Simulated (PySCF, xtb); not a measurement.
Be(Br)(iPr) (C3H7BeBr), SMILES C[CH](C)[Be][Br]. Other conformers were not sampled.

Harmonic wavenumbers (cm⁻¹) from GFN2-xTB in xtb 6.7.1 at its own minimum, in rising order: 44, 67, 215, 236, 240, 259, 368, 425, 909, 944, 966, 997, 1010, 1094, 1170, 1269, 1306, 1415, 1429, 1504, 1515, 1515, 1521, 2860, 2984, 2988, 3016, 3021, 3026, 3028.

### Question
What does PBE-D3(BJ)/def2-SVP (PySCF) give at its own minimum? (An estimate is asked for; the answer gives what the named calculation found.)

### Answer
77, 105, 231, 240, 267, 368, 386, 439, 852, 884, 930, 952, 1002, 1058, 1141, 1221, 1255, 1332, 1351, 1405, 1423, 1424, 1433, 2907, 2937, 2938, 3013, 3015, 3040, 3040. Paired by order, the mean absolute difference is 45 cm⁻¹ and the zero-point energies are 59.1 and 58.1 kcal/mol.
